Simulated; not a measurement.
Reactions of AlFH2OS, SMILES `[OH][Al]([F])[SH]`.

Program: an electronic-structure code. Geometries: PBE0-D4/def2-TZVP. ΔE: electronic, gas phase. CCSD(T)/CBS adds triple-zeta CCSD(T) − MP2 to the extrapolated MP2 energy (def2 sets, frozen cores). This one scheme is used for every species. Functionals use def2-TZVPP. For Br, Se outer-core shells are correlated without core-valence functions, which leaves a few kJ/mol of doubt a bond. Scalar relativity is left out up to krypton. One conformer a species, not always the lowest. Close contacts that the SMILES don't draw, and that count in the energies: Se···Al 2.74 Å in `[OH][Al]([F])[CH2][SeH]`.

| reaction | B2PLYP (kJ/mol) | CCSD(T)/CBS(def2) (kJ/mol) |
| --- | --- | --- |
| `[OH][Al]([F])[SH]` + CH₃OH → `C[O][Al]([F])[SH]` + H₂O | 1 | 0 |
| `[OH][Al]([F])[SH]` + `CO[SiH2][SeH]` → `[OH][Al]([F])[SeH]` + `CO[SiH2]S` | -5 | -4 |
| `[OH][Al]([F])[SH]` + HCl → `[F][Al]([SH])[Cl]` + H₂O | -22 | -28 |
| `[OH][Al]([F])[SH]` + `O[SiH3]` → `[F][Al]([SH])[O][SiH3]` + H₂O | -24 | -28 |
| `[OH][Al]([F])[SH]` + `BO` → `B[O][Al]([OH])[F]` + H₂S | -23 | -18 |
| `[OH][Al]([F])[SH]` + H₂O → `[OH][Al]([OH])[F]` + H₂S | -28 | -20 |
| `[OH][Al]([F])[SH]` + `CCC(C)Br` → `C[CH2][Al]([OH])[SH]` + `CC(F)Br` | 233 | 243 |
| `[OH][Al]([F])[SH]` + H₂O → `[OH][Al]([OH])[SH]` + H–F | 50 | 49 |
| `[OH][Al]([F])[SH]` + `S[SiH2]C[SeH]` → `[OH][Al]([F])[CH2][SeH]` + `S[SiH2]S` | 38 | 37 |
| `[OH][Al]([F])[SH]` + `[NH2][Al]([F])[O][SiH3]` → `[NH2][Al]([OH])[SH]` + `[F][Al]([F])[O][SiH3]` | 11 | 9 |

Largest T1 diagnostic: 0.014, for `BO`.

Wall times of runs on species here (2 to 14 atoms): PBE0-D4/def2-TZVPP single point (26 runs), 0.15 to 6.5 s each on 2 to 4 threads, plus one NVIDIA H100 GPU for 2 of the runs; PBE0-D4/def2-TZVP vibrational analysis (23 runs), 0.8 s to 2.8 min each on 2 to 4 threads, plus one NVIDIA H100 GPU for 3 of the runs. They ran on various AMD EPYC and Arm Neoverse processors (where recorded). Some hosts and some GPUs were shared, and the program was a development build.
